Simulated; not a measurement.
Q: The fermium ion Fm+, 99 electrons, occupied as [Xe] 4f14 5d10 5f12 6s1.5 6p6 7s1 7p0.5 (fractional occupations, a model configuration). All-electron calculation, Dirac Kohn-Sham, LDA (Slater exchange, Perdew-Wang correlation), spin-unpolarised, spherical densities, finite nucleus; open shells are shared between the two j in proportion to 2j + 1; Fermi nuclear charge, rms radius 5.89 fm (estimated from 0.836 A^(1/3) + 0.57 fm). Program: a radial shooting solver on a logarithmic mesh with Libxc functionals. Some entries of the table are withheld. Estimate them.

orbital      occ.  eigenvalue (hartree)  <1/r> (bohr^-1)
1s1/2           2             -5220.113            143.3
2s1/2           2             -1007.617            36.99
2p1/2           2             -976.3203            37.08
2p3/2           4             -761.7000            25.11
3s1/2           2             -261.1552            13.31
3p1/2           2             -246.4381            13.25
3p3/2           4             -195.9223            10.07
3d3/2           4             -172.5989            9.976
3d5/2           6             -162.8833            9.395
4s1/2           2             -69.83285            5.715
4p1/2           2             -62.95282            5.614
4p3/2           4             -49.23108            4.520
4d3/2           4                   (1)              (2)
4d5/2           6                   (3)              (4)
4f5/2           6             -21.48184            3.908
4f7/2           8             -20.80481            3.831
5s1/2           2             -16.32016            2.601
5p1/2           2             -13.46363            2.491
5p3/2           4              -9.88787            2.069
5d3/2           4              -5.69762            1.850
5d5/2           6              -5.16929            1.766
6s1/2         1.5              -2.57506            1.079
6p1/2           2              -1.72054           0.9589
6p3/2           4              -1.16598           0.7749
5f5/2     5.14286              -0.60593            1.242
5f7/2     6.85714              -0.53229            1.201
7s1/2           1              -0.40980              (5)
6d3/2           0              -0.32213           0.4817
6d5/2           0              -0.29390           0.4490
7p1/2    0.166667              -0.26490           0.3020
7p3/2    0.333333              -0.21476           0.2571
6f5/2           0              -0.04791           0.1190
6f7/2           0              -0.04774           0.1186

A: 
(1) 4d3/2 eigenvalue (hartree): -38.31704
(2) 4d3/2 <1/r> (bohr^-1): 4.350
(3) 4d5/2 eigenvalue (hartree): -35.88003
(4) 4d5/2 <1/r> (bohr^-1): 4.145
(5) 7s1/2 <1/r> (bohr^-1): 0.3757

The calculation behind this took 0.31 s of wall time on one thread (processor not recorded).
